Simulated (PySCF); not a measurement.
In(H)(F)2(HOMe) (CH₅F₂InO), SMILES OC.[F][InH][F] (of its parts, which are bonded in the computed structure), neutral, multiplicity 1.

The structure is a stationary point at r2SCAN-D4/def2-SVP. The structure was generated by enumeration; whether it is a known compound was not checked. The def2 effective core potentials stand for the cores of In; spin–orbit coupling is left out.

Level of theory: TDDFT-ωB97X/def2-SVPD in PySCF.

Vertical excitations. The molecule is in vacuum.

```json
[
 {"state": "S1", "energy (eV)": "7.74", "λ (nm)": "160", "f": "0.103", "main pairs": "HOMO−1→LUMO 46 %, HOMO−2→LUMO 17 %, HOMO→LUMO 12 %"},
 {"state": "S2", "energy (eV)": "7.88", "λ (nm)": "157", "f": "0.053", "main pairs": "HOMO−1→LUMO 24 %, HOMO→LUMO 20 %, HOMO−3→LUMO 16 %, HOMO−2→LUMO 9 %"},
 {"state": "S3", "energy (eV)": "7.92", "λ (nm)": "157", "f": "0.009", "main pairs": "HOMO−2→LUMO 36 %, HOMO−3→LUMO 35 %"},
 {"state": "S4", "energy (eV)": "8.02", "λ (nm)": "155", "f": "0.086", "main pairs": "HOMO−3→LUMO 27 %, HOMO→LUMO 19 %, HOMO→LUMO+1 19 %, HOMO−2→LUMO 11 %"},
 {"state": "S5", "energy (eV)": "8.25", "λ (nm)": "150", "f": "0.014", "main pairs": "HOMO−4→LUMO 37 %, HOMO→LUMO+1 27 %, HOMO−1→LUMO+1 14 %, HOMO−5→LUMO 6 %"},
 {"state": "S6", "energy (eV)": "8.31", "λ (nm)": "149", "f": "0.130", "main pairs": "HOMO−1→LUMO+1 52 %, HOMO→LUMO+1 15 %"},
 {"state": "S7", "energy (eV)": "8.75", "λ (nm)": "142", "f": "0.147", "main pairs": "HOMO−5→LUMO 23 %, HOMO−3→LUMO+1 20 %, HOMO−6→LUMO 9 %, HOMO−1→LUMO+3 6 %"},
 {"state": "S8", "energy (eV)": "8.87", "λ (nm)": "140", "f": "0.156", "main pairs": "HOMO−6→LUMO 25 %, HOMO−2→LUMO+1 13 %, HOMO−1→LUMO+1 8 %, HOMO−3→LUMO+1 8 %"},
 {"state": "S9", "energy (eV)": "8.97", "λ (nm)": "138", "f": "0.037", "main pairs": "HOMO−2→LUMO+1 61 %, HOMO−6→LUMO 13 %"},
 {"state": "S10", "energy (eV)": "9.10", "λ (nm)": "136", "f": "0.068", "main pairs": "HOMO→LUMO 18 %, HOMO−6→LUMO 17 %, HOMO−4→LUMO 15 %, HOMO−1→LUMO+3 11 %"},
 {"state": "T1", "energy (eV)": "6.62", "λ (nm)": "187", "f": "0", "main pairs": "HOMO−1→LUMO 80 %"},
 {"state": "T2", "energy (eV)": "7.44", "λ (nm)": "167", "f": "0", "main pairs": "HOMO−2→LUMO 63 %, HOMO→LUMO 14 %"},
 {"state": "T3", "energy (eV)": "7.53", "λ (nm)": "165", "f": "0", "main pairs": "HOMO→LUMO 28 %, HOMO→LUMO+1 25 %, HOMO−2→LUMO 20 %"},
 {"state": "T4", "energy (eV)": "7.60", "λ (nm)": "163", "f": "0", "main pairs": "HOMO−3→LUMO 72 %"}
]
```
Triplets are in the Tamm–Dancoff approximation, which puts them higher than full response would, so one can lie above its singlet here.
